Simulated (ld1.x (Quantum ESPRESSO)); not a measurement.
Am PAW: all-electron and pseudo phase curves

```json
{
  "Element": "Am",
  "Generator": "ld1.x (Quantum ESPRESSO) 7.5",
  "Type": "PAW",
  "Functional": "PBEsol",
  "Relativity": "non-relativistic",
  "Frozen core": "[Xe] 4f14 5d10",
  "Valence charge": "17",
  "Reference configuration": "5f7 6s2 6p6 6d0 7s1 7p0 (charge +1)",
  "Partial waves": "6s (bound): rcut 2.15, rcutus 2.55 bohr; 7s (bound): rcut 2.15, rcutus 2.55 bohr; 6p (bound): rcut 2.35, rcutus 2.75 bohr; 7p (bound, empty): rcut 2.35, rcutus 2.75 bohr; 6d (bound, empty): rcut 2.25, rcutus 2.80 bohr; 6d channel at 1.5 Ry: rcut 2.25, rcutus 2.80 bohr; 5f (bound): rcut 0.80, rcutus 1.05 bohr; 5f channel at 2.4 Ry: rcut 0.80, rcutus 1.05 bohr",
  "Local potential": "all-electron potential smoothed inside 2.15 bohr (lloc = -1)",
  "Core correction": "Bessel-smoothed model core, default radius (core density twice the valence density)",
  "Augmentation charge": "PSQ, inside the norm-conserving radii"
}
```

The phase is arctan(r·u′/u) with u = r·R(r), unwrapped; energies in Ry, scanned from -5 to 5 Ry. A pole is an energy at which the radial function vanishes at the test radius. The pseudo phase is shifted by a multiple of π to meet the all-electron one at the reference energy, and phase errors are pseudo minus all-electron; the curves can meet again beyond the range given. Levels narrower than the energy grid can be missing from the lists of poles.

**Question.** For each channel, where are the poles, and over which energies does the pseudopotential scatter like the atom?

**Answer.**

| channel | radius (bohr) | reference energy (Ry) | poles, all-electron | poles, pseudo | unbroken range about the reference energy with phases within 0.05 rad | phase error 1 Ry above the reference energy (rad) |
| --- | --- | --- | --- | --- | --- | --- |
| s | 3.05 | -0.56 | -2.93, 2.84 | -2.93, 2.44, 3.47 | below 2.5 | +0.009 |
| p | 3.05 | -0.38 | -1.74, 3.90 | -1.74, 3.94 | the whole range | +0.001 |
| d | 3.05 | -0.58 | 0.29 | 0.29 | the whole range | +0.000 |
| f | 3.05 | -1.10 | -1.05, 3.10 | -1.05, 3.10 | the whole range | +0.000 |

The ghost test of this file was not conclusive. Its overlap operator is not positive definite in a basis up to 400 Ry (lowest eigenvalue s -0.06, p -0.02), so the file is unfit for use: the generalised eigenproblem breaks down once the basis is large enough, and its test numbers describe a broken file.

Phases in the p channel:

```csv
E (Ry),all-electron,pseudo
-5.00,1.399,1.399
-4.48,1.384,1.385
-3.96,1.364,1.364
-3.44,1.332,1.332
-2.92,1.268,1.268
-2.40,0.999,0.999
-1.88,-1.458,-1.458
-1.36,-1.701,-1.701
-0.84,-1.797,-1.797
-0.32,-1.902,-1.902
0.20,-2.099,-2.099
0.72,-2.694,-2.693
1.24,-3.912,-3.909
1.76,-4.376,-4.374
2.28,-4.537,-4.535
2.80,-4.618,-4.617
3.32,-4.670,-4.668
3.84,-4.708,-4.706
4.36,-4.741,-4.738
4.88,-4.772,-4.768
```

Run time: the run behind this needed 2.4 s of wall time on one thread (processor not recorded).
